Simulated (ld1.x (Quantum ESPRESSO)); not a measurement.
**PW91 TM dataset for actinium, non-relativistic all-electron reference.**

The input file (ld1.x (Quantum ESPRESSO) 7.5):

```
&input
   title='Ac', zed=89., rel=0, dft='PW91', iswitch=3,
   config='[Rn] 5f0 6d1 7s2 7p0',
   nld=4, rlderiv=3.50, eminld=-3.0, emaxld=5.0, deld=0.02
 /
 &inputp
   pseudotype=2, tm=.true., lloc=1,
   nlcc=.false.,
   file_pseudopw='Ac.UPF', file_wfcaegen='ae.wfc', file_wfcncgen='nc.wfc', file_beta='beta', file_chi='chi'
 /
4
7S  1  0   2.00   0.00  3.20  3.20  0.0
6D  3  2   1.00   0.00  3.20  3.20  0.0
5F  4  3   0.00   0.00  1.20  1.20  0.0
6P  2  1   6.00   0.00  2.90  2.90  0.0
 &test
   configts(1)='5f0 6p6 6d1 7s2 7p0'
 /
```

Command:

```bash
ld1.x < Ac.in > Ac.out
```

The program printed (shortened: banner, matrices, multipoles, cross overlaps and the repeated all-electron block are left out):

```
Program LD1 v.7.5
     --------------------------- All-electron run ----------------------------

     Ac

     atomic number is 89.00
     dft =PW91   lsd =0 sic =0 latt =0  beta=0.20 tr2=1.0E-14
     Exchange-correlation= PW91
                           (   1   4   2   2   0   0   0)
     mesh =1289 r(mesh) = 100.62127 a.u. xmin = -7.00 dx = 0.01250
     1 Ry =  13.60569312 eV

     n l     nl                  e(Ry)          e(Ha)          e(eV)
     1 0     1S 1( 2.00)     -6890.9339     -3445.4670    -93755.9326
     2 0     2S 1( 2.00)     -1185.8976      -592.9488    -16134.9588
     2 1     2P 1( 6.00)     -1145.9071      -572.9535    -15590.8602
     3 0     3S 1( 2.00)      -294.7908      -147.3954     -4010.8333
     3 1     3P 1( 6.00)      -275.3835      -137.6918     -3746.7840
     4 0     4S 1( 2.00)       -72.4157       -36.2078      -985.2651
     4 1     4P 1( 6.00)       -63.5862       -31.7931      -865.1345
     3 2     3D 1(10.00)      -239.1167      -119.5583     -3253.3481
     5 0     5S 1( 2.00)       -15.4448        -7.7224      -210.1367
     5 1     5P 1( 6.00)       -12.1406        -6.0703      -165.1817
     4 2     4D 1(10.00)       -47.1634       -23.5817      -641.6911
     6 0     6S 1( 2.00)        -2.3863        -1.1931       -32.4668
     5 2     5D 1(10.00)        -6.4455        -3.2227       -87.6952
     4 3     4F 1(14.00)       -24.5428       -12.2714      -333.9216
     6 1     6P 1( 6.00)        -1.4845        -0.7423       -20.1982
     5 3     5F 1( 0.00)        -0.4079        -0.2039        -5.5496
     6 2     6D 1( 1.00)        -0.2702        -0.1351        -3.6767
     7 0     7S 1( 2.00)        -0.2466        -0.1233        -3.3558
     7 1     7P 1( 0.00)        -0.1062        -0.0531        -1.4452

     final scf error:  7.5E-15 reached in  61 iterations

     Etot =  -47456.134471 Ry,  -23728.067235 Ha, -645673.602415 eV

     Ekin =   47445.951502 Ry,   23722.975751 Ha,  645535.056071 eV
     Encl = -112600.424695 Ry,  -56300.212347 Ha,-1532006.823915 eV
     Eh   =   18527.025593 Ry,    9263.512797 Ha,  252073.024706 eV
     Exc  =    -828.686872 Ry,    -414.343436 Ha,  -11274.859277 eV

     normalization and overlap integrals

     s(1S/1S) =  1.000000  <r> =   0.0170  <r2> =    0.0004  r(max) =   0.0112
     s(2S/2S) =  1.000000  <r> =   0.0712  <r2> =    0.0059  r(max) =   0.0607
     s(2P/2P) =  1.000000  <r> =   0.0601  <r2> =    0.0044  r(max) =   0.0473
     s(3S/3S) =  1.000000  <r> =   0.1779  <r2> =    0.0360  r(max) =   0.1651
     s(3P/3P) =  1.000000  <r> =   0.1688  <r2> =    0.0329  r(max) =   0.1551
     s(4S/4S) =  1.000000  <r> =   0.3822  <r2> =    0.1643  r(max) =   0.3629
     s(4P/4P) =  1.000000  <r> =   0.3824  <r2> =    0.1656  r(max) =   0.3584
     s(3D/3D) =  1.000000  <r> =   0.1465  <r2> =    0.0250  r(max) =   0.1208
     s(5S/5S) =  1.000000  <r> =   0.8024  <r2> =    0.7184  r(max) =   0.7587
     s(5P/5P) =  1.000000  <r> =   0.8411  <r2> =    0.7930  r(max) =   0.7877
     s(4D/4D) =  1.000000  <r> =   0.3805  <r2> =    0.1664  r(max) =   0.3495
     s(6S/6S) =  1.000000  <r> =   1.7984  <r2> =    3.6083  r(max) =   1.6468
     s(5D/5D) =  1.000000  <r> =   0.9512  <r2> =    1.0267  r(max) =   0.8597
     s(4F/4F) =  1.000000  <r> =   0.3719  <r2> =    0.1622  r(max) =   0.2971
     s(6P/6P) =  1.000000  <r> =   2.0303  <r2> =    4.6311  r(max) =   1.8200
     s(5F/5F) =  1.000000  <r> =   1.5589  <r2> =    3.0093  r(max) =   1.1319
     s(6D/6D) =  1.000000  <r> =   3.1547  <r2> =   11.7160  r(max) =   2.4568
     s(7S/7S) =  1.000000  <r> =   4.8628  <r2> =   26.6197  r(max) =   4.2583
     s(7P/7P) =  1.000000  <r> =   6.2989  <r2> =   45.0956  r(max) =   5.2665

     ------------------------ End of All-electron run ------------------------

     --------------------- Generating NC pseudopotential ---------------------

      Generating local pot.: lloc=1, matching radius rcloc =   2.9000

      Wfc   7S  rcut= 3.194  Using Troullier-Martins method

      Wfc   6D  rcut= 3.194  Using Troullier-Martins method

      Wfc   5F  rcut= 1.205  Using Troullier-Martins method

     ------------------- End of pseudopotential generation -------------------

     Computing logarithmic derivative in   3.50831
     Message from routine run_pseudo:
     Warning: convergence not achieved

       Warning: n=3, l=1 expected 1 nodes, found 0
       Setting wfc to zero for this iteration
       (This warning will only be printed once per wavefunction)

     Computing logarithmic derivative in   3.50831
     Computing the partial wave expansion
     R is outside the sphere for l=    0 j= 0.00
       no projector for channel:   1
     R is outside the sphere for l=    2 j= 0.00
     R is outside the sphere for l=    3 j= 0.00

     ---------------------- Testing the pseudopotential ----------------------

     Ac

     atomic number is 89.00   valence charge is  9.00
     dft =PW91   lsd =0 sic =0 latt =0  beta=0.20 tr2=1.0E-14
     mesh =1289 r(mesh) = 100.62127 xmin = -7.00 dx = 0.01250

     n l     nl             e AE (Ry)        e PS (Ry)    De AE-PS (Ry)
     4 3     5F   1( 0.00)       -0.40789       -0.40789       -0.00000
     2 1     6P   1( 6.00)       -1.48454       -1.48454        0.00000
     3 2     6D   1( 1.00)       -0.27024       -0.27024        0.00000
     1 0     7S   1( 2.00)       -0.24665       -0.24665       -0.00000
     3 1     7P   1( 0.00)       -0.10622       -0.10622        0.00000

     eps = 9.9E-11  iter =201

     Etot =  -47456.134471 Ry,  -23728.067235 Ha, -645673.602415 eV
     Etotps =   -35.571964 Ry,     -17.785982 Ha,    -483.981232 eV

     Ekin =       9.857380 Ry,       4.928690 Ha,     134.116493 eV
     Encl =     -68.155175 Ry,     -34.077587 Ha,    -927.298395 eV
     Ehrt =      27.465008 Ry,      13.732504 Ha,     373.680470 eV
     Ecxc =      -5.294192 Ry,      -2.647096 Ha,     -72.031147 eV
     Epseu=       0.555014 Ry,       0.277507 Ha,       7.551346 eV

     ---------------------- End of pseudopotential test ----------------------
```

Note: ghost state, extra bound levels that the all-electron valence spectrum of the same l lacks: s at -10.6 eV. A true bound ghost makes a file unfit for plane-wave use.

Generation and configuration tests took about 3.2 s on one core of a shared server CPU.

Transferability test of the new file with ld1.x, input:

```
&input
   title='Ac', zed=89., rel=0, dft='PW91', iswitch=2,
   config='[Rn] 5f0 6d1 7s2 7p0'
 /
 &test
   file_pseudo='Ac.UPF', nconf=8,
   configts(1)='5f0 6p6 6d1 7s2 7p0',
   configts(2)='5f0 6p6 6d1 7s1 7p0',
   configts(3)='5f0 6p6 6d1 7s0 7p0',
   configts(4)='5f0 6p6 6d0 7s0 7p0',
   configts(5)='5f0 6p6 6d1 7s0 7p1',
   configts(6)='5f0 6p6 6d1 7s1 7p1',
   configts(7)='5f0 6p5 6d1 7s2 7p0',
   configts(8)='5f0 6p6 6d0 7s2 7p1'
 /
```

```bash
ld1.x < Ac.test.in > Ac.test.out
```

Pseudopotential blocks of its output, shortened (energy terms left out; the distinct warnings before each block abridged to one line each):

```
     Warning: convergence not achieved
     Warning: n=3, l=1 expected 1 nodes, found 0
     ---------------------- Testing the pseudopotential ----------------------

     n l     nl             e AE (Ry)        e PS (Ry)    De AE-PS (Ry)
     4 3     5F   1( 0.00)       -0.40789       -0.40789       -0.00000
     2 1     6P   1( 6.00)       -1.48454       -1.48454        0.00000
     3 2     6D   1( 1.00)       -0.27024       -0.27024        0.00000
     1 0     7S   1( 2.00)       -0.24665       -0.24665       -0.00000
     3 1     7P   1( 0.00)       -0.10622       -0.10622        0.00000

     eps = 8.7E-10  iter =201

     Etot =  -47456.134471 Ry,  -23728.067235 Ha, -645673.602412 eV
     Etotps =   -35.571964 Ry,     -17.785982 Ha,    -483.981232 eV

     ---------------------- End of pseudopotential test ----------------------

          Warning: convergence not achieved
     ---------------------- Testing the pseudopotential ----------------------

     n l     nl             e AE (Ry)        e PS (Ry)    De AE-PS (Ry)
     4 3     5F   1( 0.00)       -0.80084       -0.80302        0.00218
     2 1     6P   1( 6.00)       -1.87661       -1.87946        0.00286
     3 2     6D   1( 1.00)       -0.63960       -0.64124        0.00163
     1 0     7S   1( 1.00)       -0.55832       -0.55872        0.00040
     3 1     7P   1( 0.00)       -0.38257       -0.38257        0.00000

     eps = 7.8E-10  iter =201

     Etot =  -47455.734483 Ry,  -23727.867242 Ha, -645668.160303 eV
     Etotps =   -35.171617 Ry,     -17.585809 Ha,    -478.534234 eV
     dEtot_ae =       0.399988 Ry
     dEtot_ps =       0.400347 Ry,   Delta E=      -0.000359 Ry

     ---------------------- End of pseudopotential test ----------------------

          ---------------------- Testing the pseudopotential ----------------------

     n l     nl             e AE (Ry)        e PS (Ry)    De AE-PS (Ry)
     4 3     5F   1( 0.00)       -1.25628       -1.24810       -0.00819  !
     2 1     6P   1( 6.00)       -2.32795       -2.32476       -0.00319
     3 2     6D   1( 1.00)       -1.05868       -1.05568       -0.00301
     1 0     7S   1( 0.00)       -0.91001       -0.90441       -0.00560  !
     3 1     7P   1( 0.00)       -0.70136       -0.70136        0.00000

     eps = 7.9E-15  iter = 17

     Etot =  -47455.006745 Ry,  -23727.503372 Ha, -645658.258916 eV
     Etotps =   -34.445684 Ry,     -17.222842 Ha,    -468.657409 eV
     dEtot_ae =       1.127726 Ry
     dEtot_ps =       1.126280 Ry,   Delta E=       0.001446 Ry

     ---------------------- End of pseudopotential test ----------------------

          ---------------------- Testing the pseudopotential ----------------------

     n l     nl             e AE (Ry)        e PS (Ry)    De AE-PS (Ry)
     4 3     5F   1( 0.00)       -1.93965       -1.93077       -0.00888  !
     2 1     6P   1( 6.00)       -2.98426       -2.98011       -0.00415
     3 2     6D   1( 0.00)       -1.64392       -1.63861       -0.00531  !
     1 0     7S   1( 0.00)       -1.37035       -1.35052       -0.01983  !
     3 1     7P   1( 0.00)       -1.10599       -1.10599        0.00000

     eps = 3.5E-15  iter = 19

     Etot =  -47453.659676 Ry,  -23726.829838 Ha, -645639.931112 eV
     Etotps =   -33.102755 Ry,     -16.551378 Ha,    -450.385928 eV
     dEtot_ae =       2.474795 Ry
     dEtot_ps =       2.469209 Ry,   Delta E=       0.005586 Ry

     ---------------------- End of pseudopotential test ----------------------

          BEWARE! Errors in PS-KS equations
     Warning: n=4, l=3 expected 0 nodes, found 1
     ---------------------- Testing the pseudopotential ----------------------

     n l     nl             e AE (Ry)        e PS (Ry)    De AE-PS (Ry)
     4 3     5F   1( 0.00)       -0.86172       -0.86172        0.00000
     2 1     6P   1( 6.00)       -1.93644       -2.32476        0.38832  !
     3 2     6D   1( 1.00)       -0.68711       -1.05568        0.36857  !
     1 0     7S   1( 0.00)       -0.59145       -0.76889        0.17744  !
     3 1     7P   1( 1.00)       -0.41490       -0.41490        0.00000

     eps = 4.6E-15  iter = 26

     Etot =  -47455.557918 Ry,  -23727.778959 Ha, -645665.758010 eV
     Etotps =   -34.860581 Ry,     -17.430291 Ha,    -474.302373 eV
     dEtot_ae =       0.576553 Ry
     dEtot_ps =       0.711383 Ry,   Delta E=      -0.134830 Ry

     ---------------------- End of pseudopotential test ----------------------

          Warning: convergence not achieved
     ---------------------- Testing the pseudopotential ----------------------

     n l     nl             e AE (Ry)        e PS (Ry)    De AE-PS (Ry)
     4 3     5F   1( 0.00)       -0.47262       -0.47262        0.00000
     2 1     6P   1( 6.00)       -1.54883       -1.87946        0.33064  !
     3 2     6D   1( 1.00)       -0.32224       -0.64124        0.31899  !
     1 0     7S   1( 1.00)       -0.28147       -0.55872        0.27725  !
     3 1     7P   1( 1.00)       -0.13618       -0.13618        0.00000

     eps = 2.4E-10  iter =201

     Etot =  -47455.991436 Ry,  -23727.995718 Ha, -645671.656321 eV
     Etotps =   -35.307797 Ry,     -17.653899 Ha,    -480.387055 eV
     dEtot_ae =       0.143035 Ry
     dEtot_ps =       0.264167 Ry,   Delta E=      -0.121132 Ry

     ---------------------- End of pseudopotential test ----------------------

          Warning: convergence not achieved
     ---------------------- Testing the pseudopotential ----------------------

     n l     nl             e AE (Ry)        e PS (Ry)    De AE-PS (Ry)
     4 3     5F   1( 0.00)       -1.08702       -1.12560        0.03857  !
     2 1     6P   1( 5.00)       -2.11322       -2.14348        0.03026  !
     3 2     6D   1( 1.00)       -0.80259       -0.81962        0.01703  !
     1 0     7S   1( 2.00)       -0.64899       -0.64882       -0.00017
     3 1     7P   1( 0.00)       -0.44779       -0.44779        0.00000

     eps = 8.7E-09  iter =201

     Etot =  -47454.343173 Ry,  -23727.171587 Ha, -645649.230568 eV
     Etotps =   -33.765470 Ry,     -16.882735 Ha,    -459.402620 eV
     dEtot_ae =       1.791298 Ry
     dEtot_ps =       1.806495 Ry,   Delta E=      -0.015197 Ry

     ---------------------- End of pseudopotential test ----------------------

          Warning: convergence not achieved
     ---------------------- Testing the pseudopotential ----------------------

     n l     nl             e AE (Ry)        e PS (Ry)    De AE-PS (Ry)
     4 3     5F   1( 0.00)       -0.60594       -0.60594        0.00000
     2 1     6P   1( 6.00)       -1.66869       -2.03384        0.36515  !
     3 2     6D   1( 0.00)       -0.40421       -0.52547        0.12126  !
     1 0     7S   1( 2.00)       -0.32480       -0.62698        0.30218  !
     3 1     7P   1( 1.00)       -0.16223       -0.16223        0.00000

     eps = 4.4E-10  iter =201

     Etot =  -47455.931687 Ry,  -23727.965843 Ha, -645670.843394 eV
     Etotps =   -35.230835 Ry,     -17.615418 Ha,    -479.339935 eV
     dEtot_ae =       0.202784 Ry
     dEtot_ps =       0.341129 Ry,   Delta E=      -0.138345 Ry

     ---------------------- End of pseudopotential test ----------------------
```
